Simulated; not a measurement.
Consider the ligand exchange at the Si–N bond: `N[SiH]1C=CN1` + HI → `I[SiH]1C=CN1` + NH₃.

Calculated with an electronic-structure code (gas phase, PBE0-D4/def2-TZVP geometries, no zero-point term in ΔE). CCSD(T)/CBS is the MP2 limit (def2-TZVPP, def2-QZVPP) plus CCSD(T) − MP2 in def2-TZVPP, frozen cores. This one scheme is used for every species. Functionals use def2-TZVPP. B3LYP here is the variant with VWN-RPA as its local correlation; programs differ in this. def2 core potentials past Kr. For I outer-core shells are correlated without core-valence functions, which leaves a few kJ/mol of doubt a bond. One conformer a species, not always the lowest.

`N[SiH]1C=CN1`:

Cartesian coordinates in Å:
```
N 1.766 0.210 1.013
Si 0.522 -0.377 0.022
C -1.219 -0.507 0.576
C -1.524 0.224 -0.520
N -0.343 0.720 -1.099
H 2.734 -0.004 0.848
H 1.641 0.984 1.644
H 1.110 -1.527 -0.711
H -1.894 -0.949 1.289
H -2.497 0.455 -0.955
H -0.296 0.772 -2.106
```

HI:

Cartesian coordinates in Å:
```
I -0.385 -0.226 0.670
H 0.385 0.226 -0.670
```

`I[SiH]1C=CN1`:

```xyz
9

I    -1.871   -2.355    0.328
Si    0.120   -1.026   -0.131
C     0.562    0.305    1.044
C     0.154    1.153    0.075
N    -0.190    0.424   -1.084
H     1.113   -1.965   -0.702
H     1.008    0.532    1.997
H     0.114    2.242    0.078
H    -1.010    0.690   -1.606
```

NH₃:

```xyz
4

N    -0.140    0.193    0.150
H    -0.110   -0.701    0.624
H    -0.567    0.035   -0.755
H     0.818    0.473   -0.019
```

(1) Is it downhill or uphill in electronic energy at CCSD(T)/CBS, and by how much? (Estimate.)

(2) What do these levels give: r2SCAN-D4, B3LYP-D4, ωB97M-V, PBE, PBE0, B3LYP, MP2/def2-TZVPP, SCS-MP2/def2-TZVPP, CCSD(T)/def2-TZVPP, MP2/def2-QZVPP, MP2/CBS(def2), CCSD/CBS(def2)? (Estimate.)

Largest T1 diagnostic among the species: 0.013.

## Answers

(1) Computed: Downhill: ΔE = -26.9 kJ/mol.

(2) Computed: r2SCAN-D4 -23.0, B3LYP-D4 -20.5, ωB97M-V -19.1, PBE -25.8, PBE0 -25.2, B3LYP -16.1, MP2/def2-TZVPP -26.8, SCS-MP2/def2-TZVPP -21.9, CCSD(T)/def2-TZVPP -18.5, MP2/def2-QZVPP -31.4, MP2/CBS(def2) -35.2, CCSD/CBS(def2) -24.7 kJ/mol.

The D4 term adds −4.4 kJ/mol with B3LYP and −2.4 kJ/mol with PBE0; it sums over pairs of atoms, weighted by their polarisabilities, and B3LYP, whose exchange is more repulsive, gets the larger term. In def2-TZVPP, CCSD(T) changes the Hartree–Fock value by −3.3 kJ/mol (the triples alone add −2.2 kJ/mol) and MP2 changes it by −11.5 kJ/mol.

Wall-clock times of runs on species here (2 to 11 atoms): B97M-V/def2-TZVPP single point (3 runs), 0.9 to 6.5 s each on 2 to 4 threads; B3LYP-D4/def2-TZVPP single point (4 runs), 0.4 to 6 s each on 2 to 4 threads; wB97M-V/def2-TZVPP single point (4 runs), 1.2 to 14 s each on 2 to 4 threads; CCSD(T)/def2-QZVPP single point (2 runs), 2.6 to 10 s each on 2 threads; PBE0-D4/def2-TZVP relaxation (4 runs), 2 to 37 s each on 2 to 4 threads; CCSD(T)/def2-TZVPP single point (4 runs), 0.8 s to 4 min each on 2 to 4 threads. They ran on various AMD EPYC and Arm Neoverse processors (where recorded). Some hosts were shared with other jobs. The program was a development build.
